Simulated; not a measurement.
All-electron atom: Rf9+ in [Rn] 5f9. Calculated with a radial shooting solver on a logarithmic mesh with Libxc functionals: scalar-relativistic Kohn-Sham, PBE, spin-unpolarised, spherical densities, point nucleus.

Radial electron density D(r) = 4 pi r^2 rho(r):

```
   r/bohr * D(r) (the largest magnitude, 212, reaches the edge; | marks zero)
0.0007532 |       *
0.0008769 |         *
 0.001021 |           *
 0.001188 |             *
 0.001373 |               *
 0.001598 |                  *
  0.00186 |                     *
 0.002165 |                        *
 0.002501 |                           *
 0.002911 |                              *
 0.003389 |                                 *
 0.003946 |                                    *
 0.004557 |                                      *
 0.005305 |                                       *
 0.006176 |                                        *
  0.00719 |                                        *
 0.008303 |                                       *
 0.009666 |                                     *
  0.01125 |                                   *
   0.0131 |                                  *
  0.01525 |                                  *
  0.01761 |                                    *
   0.0205 |                                        *
  0.02387 |                                             *
  0.02779 |                                                  *
  0.03209 |                                                      *
  0.03736 |                                                      *
  0.04349 |                                                   *
  0.05063 |                                              *
  0.05848 |                                           *
  0.06808 |                                            *
  0.07925 |                                                *
  0.09226 |                                                     *
   0.1066 |                                                     *
    0.124 |                                               *
   0.1444 |                                       *
   0.1681 |                                   *
   0.1942 |                                    *
    0.226 |                                        *
   0.2631 |                                       *
   0.3063 |                               *
   0.3566 |                      *
   0.4118 |                *
   0.4794 |              *
   0.5582 |              *
   0.6498 |             *
   0.7504 |          *
   0.8736 |       *
    1.017 |     *
    1.184 |   *
    1.367 |  *
    1.592 |*
    1.853 |*
    2.157 *
    2.491 *
      2.9 *
    3.377 *
```

D(r) has 5 maxima, at r = 0.00643, 0.0350, 0.0999, 0.239, 0.515 bohr, and minima at 0.0140, 0.0623, 0.174, 0.495 bohr, inside which lie 1.79, 10.68, 30.30, 64.26 electrons.

Cost: the calculation behind this took 0.21 s of wall time on one thread (processor not recorded).
